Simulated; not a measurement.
## Nudged elastic band run: Li₂₄CO

Input file:

```yaml
crystal:
  lattice:
    - [6.98, 0.0, 0.0]
    - [0.0, 10.47, 0.0]
    - [0.0, 0.0, 17.235]
  atoms:
    - { symbol: Li, position: [0.25, 0.1666667, 0.0580215] }
    - { symbol: Li, position: [0.75, 0.1666667, 0.0580215] }
    - { symbol: Li, position: [0.25, 0.5, 0.0580215] }
    - { symbol: Li, position: [0.75, 0.5, 0.0580215] }
    - { symbol: Li, position: [0.25, 0.8333333, 0.0580215] }
    - { symbol: Li, position: [0.75, 0.8333333, 0.0580215] }
    - { symbol: Li, position: [-0.00189369, -0.00133279, 0.15899583] }
    - { symbol: Li, position: [0.49740017, 0.00256587, 0.15511715] }
    - { symbol: Li, position: [0.02274399, 0.33399836, 0.16136395] }
    - { symbol: Li, position: [0.49305639, 0.33378209, 0.16040756] }
    - { symbol: Li, position: [-0.00202923, 0.66849098, 0.15887349] }
    - { symbol: Li, position: [0.49722134, 0.66465901, 0.15508749] }
    - { symbol: Li, position: [0.25935839, 0.1538264, 0.25236277] }
    - { symbol: Li, position: [0.75998912, 0.16491866, 0.24712921] }
    - { symbol: Li, position: [0.25945105, 0.51408428, 0.25245032] }
    - { symbol: Li, position: [0.76034412, 0.50291691, 0.24728164] }
    - { symbol: Li, position: [0.25181807, 0.83360318, 0.24192755] }
    - { symbol: Li, position: [0.73683568, 0.83364675, 0.24546936] }
    - { symbol: Li, position: [-0.00861377, -0.01577748, 0.3560177] }
    - { symbol: Li, position: [0.54463423, -0.02102214, 0.34505628] }
    - { symbol: Li, position: [0.01265891, 0.33394855, 0.34449686] }
    - { symbol: Li, position: [0.50529489, 0.33400769, 0.34594683] }
    - { symbol: Li, position: [-0.00839732, 0.68434987, 0.35620655] }
    - { symbol: Li, position: [0.54478732, 0.68900338, 0.34529394] }
    - { symbol: C, position: [0.78143579, 0.83419201, 0.35884031] }
    - { symbol: O, position: [0.90318752, 0.83440611, 0.4140659] }
basis:
  ecutwfc: 420.0
kpoints:
  mp_grid: { grid: [3, 2, 1] }
hamiltonian:
  xc: pbe
scf:
  occupations: { method: gaussian, width: 0.05 }
  lower_state_search: "off"
neb:
  images: 5
  f_tol: 0.03
  initial_path: linear
  max_iterations: 11
  optimiser: fire
  spring: 1.0
  constraints: [{ sites: [0, 1, 2, 3, 4, 5] }]
  final_atoms:
    - { symbol: Li, position: [0.25, 0.1666667, 0.0580215] }
    - { symbol: Li, position: [0.75, 0.1666667, 0.0580215] }
    - { symbol: Li, position: [0.25, 0.5, 0.0580215] }
    - { symbol: Li, position: [0.75, 0.5, 0.0580215] }
    - { symbol: Li, position: [0.25, 0.8333333, 0.0580215] }
    - { symbol: Li, position: [0.75, 0.8333333, 0.0580215] }
    - { symbol: Li, position: [-0.00202923, 0.00182431, 0.15887349] }
    - { symbol: Li, position: [0.49722134, -0.00200766, 0.15508749] }
    - { symbol: Li, position: [-0.00189369, 0.33200054, 0.15899583] }
    - { symbol: Li, position: [0.49740017, 0.3358992, 0.15511715] }
    - { symbol: Li, position: [0.02274399, 0.66733169, 0.16136395] }
    - { symbol: Li, position: [0.49305639, 0.66711542, 0.16040756] }
    - { symbol: Li, position: [0.25181807, 0.16693651, 0.24192755] }
    - { symbol: Li, position: [0.73683568, 0.16698008, 0.24546936] }
    - { symbol: Li, position: [0.25935839, 0.48715973, 0.25236277] }
    - { symbol: Li, position: [0.75998912, 0.49825199, 0.24712921] }
    - { symbol: Li, position: [0.25945105, 0.84741761, 0.25245032] }
    - { symbol: Li, position: [0.76034412, 0.83625024, 0.24728164] }
    - { symbol: Li, position: [-0.00839732, 0.0176832, 0.35620655] }
    - { symbol: Li, position: [0.54478732, 0.02233671, 0.34529394] }
    - { symbol: Li, position: [-0.00861377, 0.31755585, 0.3560177] }
    - { symbol: Li, position: [0.54463423, 0.31231119, 0.34505628] }
    - { symbol: Li, position: [0.01265891, 0.66728188, 0.34449686] }
    - { symbol: Li, position: [0.50529489, 0.66734102, 0.34594683] }
    - { symbol: C, position: [0.78143579, 1.16752534, 0.35884031] }
    - { symbol: O, position: [0.90318752, 1.16773944, 0.4140659] }
  order_check: false
```

Run as:

```bash
$ dft run input.yaml --threads 2 --pin off --max-ram 5120MiB --backend cpu --events-out ev --progress --plain --runs-dir out
```

Output, in part (warnings, iteration lines):

```
NEB end point (image 0): max|allowed force component| = 1.005e-2 eV/Å (the criterion of neb.relax_end_points is 1.000e-2)
NEB end point (image 6): max|allowed force component| = 1.005e-2 eV/Å (the criterion of neb.relax_end_points is 1.000e-2)
NEB iter   1: max|band force component| = 1.921e1 eV/Å  barrier→ = 7.2643 eV  barrier← = 7.2643 eV  Δτ_max = 0.2000 Å  (65 SCF iters)
NEB iter   2: max|band force component| = 5.883e0 eV/Å  barrier→ = 2.8122 eV  barrier← = 2.8122 eV  Δτ_max = 0.1029 Å  (48 SCF iters)
NEB iter   3: max|band force component| = 3.739e0 eV/Å  barrier→ = 1.8722 eV  barrier← = 1.8722 eV  Δτ_max = 0.1568 Å  (47 SCF iters)
NEB iter   4: max|band force component| = 4.316e0 eV/Å  barrier→ = 1.3636 eV  barrier← = 1.3636 eV  Δτ_max = 0.1690 Å  (49 SCF iters)
NEB iter   5: max|band force component| = 2.855e0 eV/Å  barrier→ = 1.0828 eV  barrier← = 1.0828 eV  Δτ_max = 0.0122 Å  (47 SCF iters)
NEB iter   6: max|band force component| = 2.013e0 eV/Å  barrier→ = 1.0140 eV  barrier← = 1.0140 eV  Δτ_max = 0.0204 Å  (32 SCF iters)
NEB iter   7: max|band force component| = 6.117e-1 eV/Å  barrier→ = 0.9609 eV  barrier← = 0.9609 eV  Δτ_max = 0.0190 Å  (33 SCF iters)
NEB iter   8: max|band force component| = 2.084e0 eV/Å  barrier→ = 0.9883 eV  barrier← = 0.9883 eV  Δτ_max = 0.0025 Å  (35 SCF iters)
NEB iter   9: max|band force component| = 1.849e0 eV/Å  barrier→ = 0.9756 eV  barrier← = 0.9756 eV  Δτ_max = 0.0047 Å  (23 SCF iters)
NEB iter  10: max|band force component| = 1.434e0 eV/Å  barrier→ = 0.9567 eV  barrier← = 0.9567 eV  Δτ_max = 0.0062 Å  (26 SCF iters)
NEB iter  11: max|band force component| = 9.284e-1 eV/Å  barrier→ = 0.9405 eV  barrier← = 0.9405 eV  Δτ_max = 0.0069 Å  (28 SCF iters)
Error: NEB band did not converge after 11 iterations: max|band force component| = 9.28e-1 eV/Å (threshold 3.0e-2); raise `neb.max_iterations` in a new run, which can start from the last band evaluated (`neb.initial_path`, with `crystal.atoms` and `neb.final_atoms` set to its first and last images), …
```

It did not converge within its limit. The band didn't meet its force threshold, so its energies are provisional: the largest band force was still 0.93 eV/Å, and over the last iterations the top moved between 0.94 and 0.98 eV. Limits of this set-up: coarse k mesh, thin slab, slab without dipole correction, no dispersion correction for a molecule that may bind weakly.

Final band (atoms are numbered from 1 in the order of the input):

| image | path coordinate (Å) | energy (eV) | Li18–C25 (Å) | Li23–C25 (Å) | Li23–O26 (Å) |
| --- | --- | --- | --- | --- | --- |
| 0 | 0.00 | 0.00 | 1.98 | 2.15 | 1.96 |
| 1 | 0.86 | 0.31 | 2.05 | 2.55 | 2.51 |
| 2 | 1.78 | 0.76 | 2.30 | 3.13 | 3.17 |
| 3 | 2.71 | 0.94 | 2.71 | 3.79 | 3.75 |
| 4 | 3.64 | 0.76 | 3.16 | 4.42 | 4.33 |
| 5 | 4.57 | 0.31 | 3.56 | 4.97 | 4.88 |
| 6 | 5.43 | 0.00 | 3.97 | 5.48 | 5.42 |

The run took 13 min on 2 threads of Intel(R) Xeon(R) Platinum 8175M CPU @ 2.50GHz (Skylake/Cascade Lake) (shared host), peak memory 2.6 GiB.
